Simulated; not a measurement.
Program: an electronic-structure code.

Input file:

```yaml
crystal:
  periodic: [false, false, false]
  atoms:
    - { symbol: Li, position_ang: [-1.597945, -1.180362, -0.995102] }
    - { symbol: C, position_ang: [-0.281995, -0.008546, -0.487] }
    - { symbol: C, position_ang: [0.716319, 1.158735, -0.551577] }
    - { symbol: Si, position_ang: [-0.423072, -1.041676, 0.891053] }
    - { symbol: H, position_ang: [0.635531, 1.706673, -1.50227] }
    - { symbol: H, position_ang: [0.54588, 1.884509, 0.265357] }
    - { symbol: H, position_ang: [1.75916, 0.801212, -0.463351] }
    - { symbol: H, position_ang: [-1.481407, -2.07439, 0.625996] }
    - { symbol: H, position_ang: [0.127539, -1.246144, 2.216893] }
basis:
  gaussian: { orbitals: STO-3G }
hamiltonian:
  xc: b3lyp
  dispersion: d4
md:
  timestep: 0.25
  n_steps: 25
  ensemble: nvt_nose_hoover
  temperature: 200.0
  initial_velocities: maxwell_boltzmann
  seed: 634912
  nose_hoover: { tau: 300.0, chain_length: 1 }
  masses: [{ species: Li, mass: 0.0 }]
scf:
  lower_state_search: "off"
```

Run as:

```bash
$ dft run input.yaml --threads 1 --pin off --max-ram 2048MiB --backend cpu --events-out ev --progress --plain --runs-dir out
```

Task: What does the program answer?

Result: The input was rejected before any iteration.

```
Error: invalid value for `md.masses[].mass`: must be finite and > 0; got 0 u
```

Timing: the B3LYP-D4/STO-3G dynamics run behind this (9 atoms in its input) lasted 0.02 s of wall time on one thread of Arm Neoverse V1. The host was shared with other jobs. The program was a development build.
